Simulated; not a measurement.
CH$_{2}$BF$_{2}$N, SMILES `FB1NC1F`, relaxed with RKS PBE0-D4/def2-TZVP in the Gaussian-basis code of the program from a PBE-D4/def2-SVP geometry. The force threshold is 0.005 eV/Å; the program also tests the step.

Charge 0, multiplicity 1.

Start:

```xyz
7

F     1.754   -1.315    0.715
B     0.774   -0.525    0.306
N     0.395    0.356   -0.674
C    -0.635    0.125    0.337
F    -1.751   -0.571   -0.102
H     0.442    0.934   -1.516
H    -0.978    0.995    0.934
```

Task: By how much does the energy fall, and how many steps does the optimiser take? (Estimate.)

Result: Computed: 0.03 eV, in 8 steps, 1 of them rejected.

Task: Which bonds change most? (An estimate is asked.)

Result: Computed: C4–H7 from 1.110 to 1.088 Å; N3–H6 from 1.023 to 1.006 Å; N3–C4 from 1.461 to 1.445 Å; B2–N3 from 1.371 to 1.355 Å.

Task: Give the relaxed structure. (Estimate.)

Result: The calculation gave: 
```xyz
7

F     1.736   -1.299    0.708
B     0.767   -0.519    0.299
N     0.387    0.347   -0.671
C    -0.626    0.127    0.335
F    -1.738   -0.565   -0.097
H     0.440    0.928   -1.491
H    -0.966    0.982    0.916
```

Wall times of runs on this molecule (7 atoms): PBE0-D4/def2-SVP single point, 1 s; PBE0-D4/def2-TZVP relaxation, 32 s; PBE0-D4/def2-TZVP vibrational analysis, 89 s. They ran on 2 threads of Arm Neoverse V1. The hosts were shared, and the program was a development build.
